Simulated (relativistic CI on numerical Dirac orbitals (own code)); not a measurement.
Forbidden transitions in Ds XCII

Computed by Dirac-Coulomb-Breit CI, KLI orbitals optimised for each configuration, model QED, unscaled Slater integrals (own radial code, finite nucleus).

Configuration list (outside the closed core [Ne]): 3s2 3p6 3d, 3s2 3p5 3d2, 3s 3p6 3d2, 3s2 3p6 4s, 3s2 3p6 4p, 3s2 3p6 4d, 3s2 3p5 3d 4s, 3s2 3p6 4f, 3s2 3p5 3d 4p, 3s2 3p5 3d 4d, 3s2 3p5 3d 4f, 3s2 3p6 5s, 3s 3p6 3d 4s, 3s2 3p6 5p, 3s2 3p6 5d, 3s2 3p6 5f, 3s2 3p6 5g, 3s 3p6 3d 4p, 3p6 3d2 4p, 3s 3p6 4s2, 3s2 3p5 3d 5s, 3p6 3d3, 3p5 3d4, 3p5 3d3 4s, 3p6 3d2 4s, 3p5 3d2 4s2. Double excitations out of closed p, d and f shells are left out; levels of such configurations are missing from the list, as are those of other unlisted configurations, and high levels can miss mixing partners. These lack a partner that the ground configuration has and come out too high: 3s2 3p5 3d 4p, 3s2 3p5 3d 4d, 3s2 3p5 3d 4f, 3s2 3p5 3d 5s.

```
λ vac (nm)                      Lower                       Upper  Type   A (s⁻¹)        gf  Branching (%)
   0.24572      3s2 3p6 3d 2D_3/2 [1]      3s2 3p6 4s 2S_1/2 [64]    E2  3.48e+11  6.31e-04           38.1
   0.24643    3s2 3p5 3d2 2G°_7/2 [5]  3s2 3p5 3d 4s 2F°_7/2 [68]    E2  1.54e+11  1.12e-03           20.2
   0.27171      3s2 3p6 3d 2D_5/2 [6]      3s2 3p6 4s 2S_1/2 [64]    E2  4.47e+11  9.88e-04           48.8
   0.27241  3s2 3p5 3d2 2H°_11/2 [11]  3s2 3p5 3d 4s 2F°_7/2 [68]    E2  2.16e+11  1.92e-03           28.2
   0.46990  3s2 3p5 3d2 4G°_11/2 [23]    3s2 3p5 3d2 2G°_9/2 [55]    M1  8.48e+10  2.81e-03           49.4
   0.47024   3s2 3p5 3d2 2D°_5/2 [24]    3s2 3p5 3d2 2F°_5/2 [57]    M1  2.54e+10  5.06e-04           14.4
   0.47141   3s2 3p5 3d2 2D°_5/2 [24]    3s2 3p5 3d2 2P°_3/2 [56]    M1  3.33e+10  4.44e-04           18.4
   0.47191   3s2 3p5 3d2 2F°_7/2 [26]    3s2 3p5 3d2 2F°_5/2 [57]    M1  8.22e+10  1.65e-03           46.6
   0.47199  3s2 3p5 3d2 4G°_11/2 [23]    3s2 3p5 3d2 4D°_7/2 [54]    E2  1.66e+10  4.44e-04            6.7
   0.47223  3s2 3p5 3d2 2H°_11/2 [11]    3s2 3p5 3d2 2H°_9/2 [42]    E2  5.45e+09  1.82e-04            3.2
   0.47223  3s2 3p5 3d2 2H°_11/2 [11]    3s2 3p5 3d2 2H°_9/2 [42]    M1  8.41e+10  2.81e-03           49.9
   0.47322   3s2 3p5 3d2 4F°_9/2 [25]    3s2 3p5 3d2 2G°_9/2 [55]    M1  4.15e+10  1.39e-03           24.2
   0.47324    3s2 3p5 3d2 4G°_9/2 [9]    3s2 3p5 3d2 4G°_7/2 [37]    M1  7.11e+10  1.91e-03           12.7
   0.47450   3s2 3p5 3d2 2P°_3/2 [29]    3s2 3p5 3d2 2P°_1/2 [58]    M1  7.56e+10  5.10e-04           28.2
   0.47466   3s2 3p5 3d2 4F°_7/2 [10]    3s2 3p5 3d2 4G°_7/2 [37]    M1  2.19e+10  5.91e-04            3.9
   0.47495   3s2 3p5 3d2 2D°_5/2 [24]    3s2 3p5 3d2 4D°_7/2 [54]    M1  1.70e+10  4.61e-04            6.9
   0.47534   3s2 3p5 3d2 4F°_9/2 [25]    3s2 3p5 3d2 4D°_7/2 [54]    M1  3.56e+10  9.64e-04           14.4
   0.47555   3s2 3p5 3d2 2P°_1/2 [27]    3s2 3p5 3d2 2P°_3/2 [56]    M1  3.49e+10  4.73e-04           19.3
   0.47662   3s2 3p5 3d2 2G°_7/2 [16]    3s2 3p5 3d2 2H°_9/2 [42]    M1  9.70e+09  3.30e-04            5.8
   0.47702   3s2 3p5 3d2 2G°_7/2 [14]    3s2 3p5 3d2 4G°_7/2 [37]    M1  1.89e+10  5.16e-04            3.4
   0.47782   3s2 3p5 3d2 2G°_9/2 [18]    3s2 3p5 3d2 2H°_9/2 [42]    E2  7.61e+09  2.61e-04            4.5
   0.47782   3s2 3p5 3d2 2G°_9/2 [18]    3s2 3p5 3d2 2H°_9/2 [42]    M1  4.02e+10  1.38e-03           23.9
   0.47801   3s2 3p5 3d2 2P°_3/2 [31]    3s2 3p5 3d2 2P°_1/2 [58]    M1  6.46e+10  4.42e-04           24.1
   0.47860   3s2 3p5 3d2 4D°_5/2 [17]    3s2 3p5 3d2 4D°_3/2 [40]    M1  5.97e+10  8.20e-04            3.2
   0.47887   3s2 3p5 3d2 4S°_3/2 [19]    3s2 3p5 3d2 4P°_1/2 [41]    M1  6.23e+10  4.28e-04           36.8
   0.48106   3s2 3p5 3d2 2F°_7/2 [28]    3s2 3p5 3d2 2G°_9/2 [55]    M1  1.26e+10  4.37e-04            7.3
   0.48324   3s2 3p5 3d2 2F°_7/2 [28]    3s2 3p5 3d2 4D°_7/2 [54]    M1  4.49e+10  1.26e-03           18.2
   0.48648   3s2 3p5 3d2 2P°_3/2 [31]    3s2 3p5 3d2 2P°_3/2 [56]    M1  3.03e+10  4.30e-04           16.7
   0.48974   3s2 3p5 3d2 2D°_5/2 [30]    3s2 3p5 3d2 4D°_7/2 [54]    M1  3.51e+10  1.01e-03           14.2
   0.48991   3s2 3p5 3d2 2F°_5/2 [21]    3s2 3p5 3d2 4G°_7/2 [37]    M1  1.37e+10  3.94e-04            2.4
```

Terms are leading LS components. Brackets give the number of a level in order of energy, since labels repeat. The list gives strong lines, with weight on those to low levels, among the lowest 400 of 949 levels, so that lines to higher ones, which can be the strongest, are missing. Levels whose partners in the same complex of configurations lie outside the list can be far off, and so can their lines. Rates are taken at the computed energies, electric ones in the length gauge.

At this charge energies of transitions that change n are usually good to better than 1 %, and those within a shell (Δn = 0) to a few per cent.

LS names give the leading component of a level, which can be under half, so a name can repeat, a term be missing and a line seem to break the LS rules.

Cost: the run behind this took 1.8 s of wall time on one thread of AMD EPYC 7B13 (Zen 3). The host was shared with other jobs, which can slow a run.
